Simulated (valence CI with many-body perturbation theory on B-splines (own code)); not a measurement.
## Cm³²⁺: magnetic and hyperfine properties of the levels

Calculated by valence CI with perturbative core correlation (CI+MBPT): four valence electrons over a frozen Dirac-Fock core [Kr] 4d10 4f14, radial functions for each j: 11 s, 11 p, 10 d, 8 f, 5 g, 2 h, with the one-electron correlation potential Σ1, the two-electron term Σ2, the three-electron term Σ3, Breit, model QED; selected CI, second order for the rest, scaled by the run's own slope (own B-spline code, finite nucleus).

No measured spectrum was set against this ion. As an estimate, large intervals hold to a few tenths of a per cent, small ones and those within an open d or f shell to about a per cent. The list stops below the first excitations out of the core.

A/g_I is the dipole constant over the nuclear g factor μ/I (μ in nuclear magnetons, uniformly magnetised nucleus), B/Q the quadrupole constant per barn. Both hold the static response of the core; the bare values leave it out. Large factors of s and p1/2 electrons are usually good to 5 to 10 %; those of open d and f shells near neutrality can be off by tens of per cent, and small factors of p3/2, d and f electrons come from cancelling terms and can be off by a factor of two or in sign, in half-filled shells by more. B is blank for J = 1/2, where it vanishes, and for nearly pure S terms. Energies count from the lowest level. Levels with J = 0 are left out.

Levels are named by their leading jj configuration (3d3/2^4 stands for four electrons in 3d with j = 3/2), which in mixed levels can hold well under half, so a name can repeat and another be missing.

```json
{"Level": "(5s^2 5p1/2 5p3/2) J=1", "E (eV)": "90.31", "g": "1.498", "A/g_I (MHz)": "-106000", "A/g_I bare": "-104000", "B/Q (MHz/b)": "43000", "B/Q bare": "40800"}
{"Level": "(5s^2 5p1/2 5p3/2) J=2", "E (eV)": "93.11", "g": "1.174", "A/g_I (MHz)": "180000", "A/g_I bare": "172000", "B/Q (MHz/b)": "77400", "B/Q bare": "73500"}
{"Level": "(5s 5p1/2^2 5p3/2) J=2", "E (eV)": "165.08", "g": "1.544", "A/g_I (MHz)": "464000", "A/g_I bare": "444000", "B/Q (MHz/b)": "79400", "B/Q bare": "75400"}
{"Level": "(5s 5p1/2^2 5p3/2) J=1", "E (eV)": "174.34", "g": "1.100", "A/g_I (MHz)": "-382000", "A/g_I bare": "-369000", "B/Q (MHz/b)": "53800", "B/Q bare": "51200"}
{"Level": "(5s^2 5p3/2^2) J=2", "E (eV)": "185.64", "g": "1.321", "A/g_I (MHz)": "38200", "A/g_I bare": "35100", "B/Q (MHz/b)": "8290", "B/Q bare": "7920"}
```

Run time: the run behind this took 1.7 min on one thread of Arm Neoverse V1. The host was shared, so the time is rough.
